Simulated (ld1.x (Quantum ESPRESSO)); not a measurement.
## PBE TM dataset for krypton (Kr), scalar-relativistic all-electron reference.

Input for ld1.x (Quantum ESPRESSO) 7.5:

```
&input
   title='Kr', zed=36., rel=1, dft='PBE', iswitch=3,
   config='[Ar] 3d10 4s2 4p6',
   nld=3, rlderiv=0.90, eminld=-21.0, emaxld=5.0, deld=0.1
 /
 &inputp
   pseudotype=2, tm=.true., lloc=0,
   nlcc=.false.,
   file_pseudopw='Kr.UPF', file_wfcaegen='ae.wfc', file_wfcncgen='nc.wfc', file_beta='beta', file_chi='chi'
 /
3
3P  2  1   6.00   0.00  0.75  0.75  0.0
3D  3  2  10.00   0.00  0.80  0.80  0.0
3S  1  0   2.00   0.00  0.75  0.75  0.0
 &test
   configts(1)='3s2 3p6 3d10 4s2 4p6'
 /
```

Command:

```bash
ld1.x < Kr.in > Kr.out
```

The program printed (shortened: banner, matrices, multipoles, cross overlaps and the repeated all-electron block are left out):

```
Program LD1 v.7.5
     --------------------------- All-electron run ----------------------------

     Kr
     scalar relativistic calculation

     atomic number is 36.00
     dft =PBE   lsd =0 sic =0 latt =0  beta=0.20 tr2=1.0E-14
     Exchange-correlation= PBE
                           (   1   4   3   4   0   0   0)
     mesh =1217 r(mesh) = 101.13751 a.u. xmin = -7.00 dx = 0.01250
     1 Ry =  13.60569312 eV, c = 137.03599908

     n l     nl                  e(Ry)          e(Ha)          e(eV)
     1 0     1S 1( 2.00)     -1040.6406      -520.3203    -14158.6371
     2 0     2S 1( 2.00)      -137.0362       -68.5181     -1864.4728
     2 1     2P 1( 6.00)      -121.1600       -60.5800     -1648.4661
     3 0     3S 1( 2.00)       -19.4014        -9.7007      -263.9697
     3 1     3P 1( 6.00)       -14.3463        -7.1731      -195.1908
     3 2     3D 1(10.00)        -5.9829        -2.9915       -81.4019
     4 0     4S 1( 2.00)        -1.6941        -0.8470       -23.0488
     4 1     4P 1( 6.00)        -0.6797        -0.3398        -9.2474

     final scf error:  5.4E-15 reached in  39 iterations

     Etot =   -5580.534668 Ry,   -2790.267334 Ha,  -75927.042157 eV

     Ekin =    5708.200753 Ry,    2854.100377 Ha,   77664.027736 eV
     Encl =  -13460.074195 Ry,   -6730.037098 Ha, -183133.638913 eV
     Eh   =    2364.287770 Ry,    1182.143885 Ha,   32167.773850 eV
     Exc  =    -192.948996 Ry,     -96.474498 Ha,   -2625.204830 eV

     normalization and overlap integrals

     s(1S/1S) =  1.000000  <r> =   0.0415  <r2> =    0.0023  r(max) =   0.0271
     s(2S/2S) =  1.000000  <r> =   0.1835  <r2> =    0.0397  r(max) =   0.1540
     s(2P/2P) =  1.000000  <r> =   0.1601  <r2> =    0.0314  r(max) =   0.1229
     s(3S/3S) =  1.000000  <r> =   0.5303  <r2> =    0.3233  r(max) =   0.4684
     s(3P/3P) =  1.000000  <r> =   0.5406  <r2> =    0.3419  r(max) =   0.4625
     s(3D/3D) =  1.000000  <r> =   0.5559  <r2> =    0.3809  r(max) =   0.4133
     s(4S/4S) =  1.000000  <r> =   1.5721  <r2> =    2.8346  r(max) =   1.3384
     s(4P/4P) =  1.000000  <r> =   1.9457  <r2> =    4.4625  r(max) =   1.5550

     ------------------------ End of All-electron run ------------------------

     --------------------- Generating NC pseudopotential ---------------------

      Generating local pot.: lloc=0, matching radius rcloc =   0.7500

      Wfc   3P  rcut= 0.753  Using Troullier-Martins method

      Wfc   3D  rcut= 0.792  Using Troullier-Martins method

     ------------------- End of pseudopotential generation -------------------

     Computing logarithmic derivative in   0.90280
     Computing logarithmic derivative in   0.90280
     Computing the partial wave expansion
       no projector for channel:   0
     R is outside the sphere for l=    1 j= 0.00
     R is outside the sphere for l=    2 j= 0.00

     ---------------------- Testing the pseudopotential ----------------------

     Kr
     scalar relativistic calculation

     atomic number is 36.00   valence charge is 26.00
     dft =PBE   lsd =0 sic =0 latt =0  beta=0.20 tr2=1.0E-14
     mesh =1217 r(mesh) = 101.13751 xmin = -7.00 dx = 0.01250

     n l     nl             e AE (Ry)        e PS (Ry)    De AE-PS (Ry)
     1 0     3S   1( 2.00)      -19.40141      -19.40150        0.00009
     2 1     3P   1( 6.00)      -14.34626      -14.34644        0.00018
     3 2     3D   1(10.00)       -5.98293       -5.98304        0.00011
     2 0     4S   1( 2.00)       -1.69406       -1.86689        0.17284  !
     3 1     4P   1( 6.00)       -0.67967       -0.72137        0.04170  !

     eps = 3.3E-15  iter = 21

     Etot =   -5580.534668 Ry,   -2790.267334 Ha,  -75927.042157 eV
     Etotps =  -928.704413 Ry,    -464.352207 Ha,  -12635.667246 eV

     Ekin =     567.199944 Ry,     283.599972 Ha,    7717.148376 eV
     Encl =   -1932.802262 Ry,    -966.401131 Ha,  -26297.114440 eV
     Ehrt =     756.319489 Ry,     378.159745 Ha,   10290.250870 eV
     Ecxc =     -66.659978 Ry,     -33.329989 Ha,    -906.955200 eV
     Epseu=    -252.761607 Ry,    -126.380803 Ha,   -3438.996852 eV

     ---------------------- End of pseudopotential test ----------------------
```

Generation and configuration tests took about 1.4 s on one core of a shared server CPU.
